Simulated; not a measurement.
Reactions of `N[Si](Cl)(Cl)Cl`.

Gas-phase electronic energies from the program, PBE0-D4/def2-TZVP geometries. CBS: MP2 limit from def2 TZ/QZ plus the TZ coupled-cluster correction, frozen cores. This one scheme is used for every species. Functionals use def2-TZVPP. def2 core potentials past Kr. For Sn outer-core shells are correlated without core-valence functions, which leaves a few kJ/mol of doubt a bond. One conformer a species, not always the lowest.

```json
{"reaction": "`N[Si](Cl)(Cl)Cl` + `N#[C][SnH3]` → `N#C[Si](Cl)(Cl)Cl` + `[NH2][SnH3]`", "MP2/CBS(def2) (kJ/mol)": "83", "ωB97M-V (kJ/mol)": "90", "CCSD(T)/CBS(def2) (kJ/mol)": "85"}
{"reaction": "`N[Si](Cl)(Cl)Cl` + `CB(F)F` → `FB(F)[Si](Cl)(Cl)Cl` + CH₃NH₂", "MP2/CBS(def2) (kJ/mol)": "206", "ωB97M-V (kJ/mol)": "198", "CCSD(T)/CBS(def2) (kJ/mol)": "195"}
{"reaction": "`N[Si](Cl)(Cl)Cl` + `N[Si@@H](Cl)[Si@@H](N)Cl` → `N[SiH](Cl)[Si](N)(Cl)Cl` + `N[SiH](Cl)Cl`", "MP2/CBS(def2) (kJ/mol)": "-6", "ωB97M-V (kJ/mol)": "-5", "CCSD(T)/CBS(def2) (kJ/mol)": "-6"}
{"reaction": "`N[Si](Cl)(Cl)Cl` + `O[Si](F)(F)F` → `F[Si](F)(F)O[Si](Cl)(Cl)Cl` + NH₃", "MP2/CBS(def2) (kJ/mol)": "-48", "ωB97M-V (kJ/mol)": "-47", "CCSD(T)/CBS(def2) (kJ/mol)": "-51"}
{"reaction": "`N[Si](Cl)(Cl)Cl` + `[SiH3]OC1=CC1` → `[SiH3]O[Si](Cl)(Cl)Cl` + `NC1=CC1`", "MP2/CBS(def2) (kJ/mol)": "-94", "ωB97M-V (kJ/mol)": "-91", "CCSD(T)/CBS(def2) (kJ/mol)": "-91"}
{"reaction": "`N[Si](Cl)(Cl)Cl` + `CO[Si](F)(F)F` → `F[Si](F)(F)O[Si](Cl)(Cl)Cl` + CH₃NH₂", "MP2/CBS(def2) (kJ/mol)": "-63", "ωB97M-V (kJ/mol)": "-59", "CCSD(T)/CBS(def2) (kJ/mol)": "-63"}
{"reaction": "`N[Si](Cl)(Cl)Cl` + `N[SiH](F)Cl` → `N[SiH](F)[Si](N)(Cl)Cl` + Cl₂", "MP2/CBS(def2) (kJ/mol)": "406", "ωB97M-V (kJ/mol)": "387", "CCSD(T)/CBS(def2) (kJ/mol)": "383"}
{"reaction": "`N[Si](Cl)(Cl)Cl` + CH₄ → `C[Si](N)(Cl)Cl` + HCl", "MP2/CBS(def2) (kJ/mol)": "94", "ωB97M-V (kJ/mol)": "90", "CCSD(T)/CBS(def2) (kJ/mol)": "88"}
{"reaction": "`N[Si](Cl)(Cl)Cl` + H₂ → `N[SiH](Cl)Cl` + HCl", "MP2/CBS(def2) (kJ/mol)": "88", "ωB97M-V (kJ/mol)": "79", "CCSD(T)/CBS(def2) (kJ/mol)": "77"}
{"reaction": "`N[Si](Cl)(Cl)Cl` + H₂O → `N[Si](O)(Cl)Cl` + HCl", "MP2/CBS(def2) (kJ/mol)": "-7", "ωB97M-V (kJ/mol)": "-15", "CCSD(T)/CBS(def2) (kJ/mol)": "-13"}
```

Largest T1 diagnostic: 0.014, for `N#[C][SnH3]`.

Wall times of runs on species here (2 to 12 atoms): PBE0-D4/def2-TZVPP single point (26 runs), 0.05 to 8 s each on 2 to 4 threads, plus one NVIDIA H100 GPU for 5 of the runs; wB97M-V/def2-TZVPP single point (26 runs), 0.15 to 25 s each on 2 to 4 threads, plus one NVIDIA H100 GPU for 5 of the runs; CCSD(T)/def2-TZVPP single point (26 runs), 0.1 s to 8.3 min each on 2 to 4 threads, plus one NVIDIA H100 GPU for 7 of the runs; PBE0-D4/def2-TZVP vibrational analysis (20 runs), 0.15 s to 4.8 min each on 2 to 4 threads, plus one NVIDIA H100 GPU for one of the runs. They ran on various AMD EPYC, Arm Neoverse and Intel Xeon processors (where recorded). Some hosts and some GPUs were shared, and the program was a development build.
